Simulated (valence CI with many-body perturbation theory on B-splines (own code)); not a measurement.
## E1 transitions of Bk¹⁵⁺

Computed by relativistic CI+MBPT: four valence electrons over a frozen Dirac-Fock core [Xe] 4f14 5d10, a basis of 8 s, 8 p, 9 d, 9 f, 6 g, 3 h, 2 i functions for each j, with the one-electron correlation potential Σ1 (screened to all orders), the two-electron term Σ2, the three-electron term Σ3, Breit, model QED; selected single and double excitations, second order for the rest (own B-spline code, finite nucleus).

No measured spectrum was set against this ion. As an estimate, terms of the open shell hold to a few per cent of their energy, and close levels can change places; configurations with another count of f electrons can be misplaced by thousands of cm⁻¹. Core correlation moves these levels by up to 31000 cm⁻¹, and in measured spectra 5 to 20 % of such shifts remained as error; rates that hang on mixing are uncertain with them.

Lines 151 to 200 of 226 in falling wavelength, among levels below 315470 cm⁻¹, chosen from the strongest by gf and those to the six lowest levels. Wavelengths and rates use the calculated energies, so an error of 2000 cm⁻¹ moves a line at 416.3 Å by 0.83 % and its rate by three times that or more. Electric multipoles are in the length gauge, E1 and E2 with the static RPA response of the core. Weak lines are less certain than strong ones. Lines between different terms over intervals too small for the method are left out, as are lines whose strength nearly cancels. Where a level lies close to another of its J and parity, the split of strength between their lines is uncertain. The highest levels of a list are the least certain.

Levels are named by their leading jj configuration (3d3/2^4 stands for four electrons in 3d with j = 3/2), which in mixed levels can hold well under half, so a name can repeat and another be missing. Letters in brackets count levels of one name in rising energy.

```
λ vac (Å)                           Upper                   Lower   A (s⁻¹)  S (a.u.) with core polarisation  S without
    416.3      (5f5/2^2 6s 6p1/2) J=3 [b]  (5f7/2 6s^2 6p1/2) J=4  8.12e+07                         2.02e-02   2.92e-02
    414.3      (5f5/2^2 6s 6p1/2) J=3 [b]  (5f7/2 6s^2 6p1/2) J=3  4.66e+05                         1.14e-04   1.20e-04
    413.6  (5f5/2 5f7/2 6s 6p1/2) J=3 [d]      (5f5/2^2 6s^2) J=2  1.87e+08                         4.57e-02   6.69e-02
    412.7      (5f5/2^2 6s 6p1/2) J=3 [a]  (5f5/2 6s^2 6p1/2) J=2  1.95e+08                         4.73e-02   6.79e-02
    412.3      (5f5/2^2 6s 6p1/2) J=2 [a]  (5f5/2 6s^2 6p1/2) J=3  2.52e+08                         4.36e-02   6.51e-02
    411.9          (5f7/2 6s 6p1/2^2) J=4  (5f5/2 6s^2 6p1/2) J=3  1.18e+05                         3.66e-05   4.17e-05
    411.3  (5f5/2 5f7/2 6s 6p1/2) J=4 [f]      (5f5/2^2 6s^2) J=4  1.88e+08                         5.82e-02   8.52e-02
    411.2          (5f7/2^2 6s 6p1/2) J=2      (5f5/2^2 6s^2) J=2  1.04e+08                         1.78e-02   2.60e-02
    408.9  (5f5/2 5f7/2 6s 6p1/2) J=3 [a]  (5f5/2 6s^2 6p1/2) J=2  1.00e+07                         2.37e-03   3.50e-03
    408.7          (5f7/2^2 6s 6p1/2) J=4      (5f5/2^2 6s^2) J=4  1.93e+07                         5.85e-03   8.67e-03
    407.7  (5f5/2 5f7/2 6s 6p1/2) J=3 [c]      (5f5/2^2 6s^2) J=4  3.49e+07                         8.18e-03   1.23e-02
    407.5          (5f5/2^2 5f7/2 6s) J=5      (5f5/2^2 6s^2) J=4  2.82e+07                         1.03e-02   1.51e-02
    407.4  (5f5/2 5f7/2 6s 6p1/2) J=2 [a]  (5f7/2 6s^2 6p1/2) J=3  4.57e+07                         7.62e-03   1.09e-02
    405.1  (5f5/2 5f7/2 6s 6p1/2) J=5 [b]  (5f7/2 6s^2 6p1/2) J=4  1.47e+08                         5.31e-02   7.61e-02
    403.9          (5f7/2 6s 6p1/2^2) J=3  (5f5/2 6s^2 6p1/2) J=2  8.67e+07                         1.97e-02   2.97e-02
    403.5  (5f5/2 5f7/2 6s 6p1/2) J=4 [c]  (5f7/2 6s^2 6p1/2) J=4  5.75e+07                         1.68e-02   2.45e-02
    402.9      (5f5/2^2 6s 6p1/2) J=1 [a]  (5f5/2 6s^2 6p1/2) J=2  2.64e+08                         2.55e-02   3.67e-02
    401.6  (5f5/2 5f7/2 6s 6p1/2) J=4 [c]  (5f7/2 6s^2 6p1/2) J=3  3.98e+06                         1.15e-03   1.63e-03
    400.1      (5f5/2^2 6s 6p1/2) J=2 [b]  (5f5/2 6s^2 6p1/2) J=2  2.01e+06                         3.18e-04   3.69e-04
    400.0      (5f5/2^2 6s 6p1/2) J=3 [a]  (5f5/2 6s^2 6p1/2) J=3  2.79e+05                         6.17e-05   2.91e-05
    400.0  (5f5/2 5f7/2 6s 6p1/2) J=5 [c]  (5f7/2 6s^2 6p1/2) J=4  3.09e+06                         1.07e-03   1.47e-03
    398.1  (5f5/2 5f7/2 6s 6p1/2) J=4 [d]  (5f7/2 6s^2 6p1/2) J=4  2.10e+07                         5.90e-03   8.29e-03
    398.0  (5f5/2 5f7/2 6s 6p1/2) J=3 [d]      (5f5/2^2 6s^2) J=4  1.64e+06                         3.58e-04   5.51e-04
    396.4  (5f5/2 5f7/2 6s 6p1/2) J=5 [d]      (5f5/2^2 6s^2) J=4  2.97e+05                         1.01e-04   1.39e-04
    396.4  (5f5/2 5f7/2 6s 6p1/2) J=3 [a]  (5f5/2 6s^2 6p1/2) J=3  4.84e+07                         1.04e-02   1.55e-02
    396.2  (5f5/2 5f7/2 6s 6p1/2) J=4 [d]  (5f7/2 6s^2 6p1/2) J=3  3.62e+06                         1.00e-03   1.69e-03
    394.8  (5f5/2 5f7/2 6s 6p1/2) J=3 [b]  (5f7/2 6s^2 6p1/2) J=4  1.31e+07                         2.79e-03   4.13e-03
    393.8  (5f5/2 5f7/2 6s 6p1/2) J=4 [e]  (5f7/2 6s^2 6p1/2) J=4  1.17e+07                         3.16e-03   4.60e-03
    392.9  (5f5/2 5f7/2 6s 6p1/2) J=3 [b]  (5f7/2 6s^2 6p1/2) J=3  2.34e+07                         4.90e-03   7.44e-03
    392.7  (5f5/2 5f7/2 6s 6p1/2) J=4 [a]  (5f5/2 6s^2 6p1/2) J=3  2.85e+07                         7.67e-03   1.08e-02
    391.9  (5f5/2 5f7/2 6s 6p1/2) J=4 [e]  (5f7/2 6s^2 6p1/2) J=3  1.91e+06                         5.12e-04   8.09e-04
    391.7          (5f7/2 6s 6p1/2^2) J=3  (5f5/2 6s^2 6p1/2) J=3  2.79e+08                         5.80e-02   8.46e-02
    391.2          (5f7/2^2 6s 6p1/2) J=5      (5f5/2^2 6s^2) J=4  2.55e+07                         8.29e-03   1.21e-02
    390.8      (5f5/2^2 6s 6p1/2) J=3 [b]  (5f5/2 6s^2 6p1/2) J=2  1.46e+06                         3.01e-04   4.90e-04
    388.4  (5f5/2 5f7/2 6s 6p1/2) J=4 [b]  (5f5/2 6s^2 6p1/2) J=3  3.72e+06                         9.68e-04   1.33e-03
    388.1      (5f5/2^2 6s 6p1/2) J=2 [b]  (5f5/2 6s^2 6p1/2) J=3  7.88e+06                         1.14e-03   1.84e-03
    388.0  (5f5/2 5f7/2 6s 6p1/2) J=4 [f]  (5f7/2 6s^2 6p1/2) J=4  1.46e+07                         3.79e-03   5.89e-03
    386.6  (5f5/2 5f7/2 6s 6p1/2) J=2 [b]  (5f7/2 6s^2 6p1/2) J=3  4.05e+07                         5.78e-03   8.38e-03
    386.2  (5f5/2 5f7/2 6s 6p1/2) J=4 [f]  (5f7/2 6s^2 6p1/2) J=3  2.80e+06                         7.17e-04   9.32e-04
    385.6          (5f7/2^2 6s 6p1/2) J=4  (5f7/2 6s^2 6p1/2) J=4  2.55e+05                         6.50e-05   9.66e-05
    384.7  (5f5/2 5f7/2 6s 6p1/2) J=3 [c]  (5f7/2 6s^2 6p1/2) J=4  2.23e+07                         4.39e-03   6.83e-03
    384.7  (5f5/2 5f7/2 6s 6p1/2) J=2 [a]  (5f5/2 6s^2 6p1/2) J=2  6.14e+06                         8.63e-04   1.29e-03
    384.6          (5f5/2^2 5f7/2 6s) J=5  (5f7/2 6s^2 6p1/2) J=4  6.35e+06                         1.96e-03   2.79e-03
    383.8          (5f7/2^2 6s 6p1/2) J=4  (5f7/2 6s^2 6p1/2) J=3  1.40e+07                         3.53e-03   5.24e-03
    383.1  (5f5/2 5f7/2 6s 6p1/2) J=2 [c]  (5f7/2 6s^2 6p1/2) J=3  5.79e+07                         8.03e-03   1.13e-02
    383.0  (5f5/2 5f7/2 6s 6p1/2) J=3 [c]  (5f7/2 6s^2 6p1/2) J=3  3.50e+08                         6.79e-02   9.84e-02
    379.4      (5f5/2^2 6s 6p1/2) J=3 [b]  (5f5/2 6s^2 6p1/2) J=3  1.12e+08                         2.11e-02   3.11e-02
    376.1  (5f5/2 5f7/2 6s 6p1/2) J=3 [d]  (5f7/2 6s^2 6p1/2) J=4  1.38e+06                         2.54e-04   3.31e-04
    375.8  (5f5/2 5f7/2 6s 6p1/2) J=1 [a]  (5f5/2 6s^2 6p1/2) J=2  6.68e+06                         5.25e-04   7.41e-04
    374.7  (5f5/2 5f7/2 6s 6p1/2) J=5 [d]  (5f7/2 6s^2 6p1/2) J=4  2.05e+07                         5.86e-03   7.93e-03
```

Time and hardware: the calculation behind this took 15 min (wall time) on one thread of Arm Neoverse N1. The host was shared, so the time is rough.
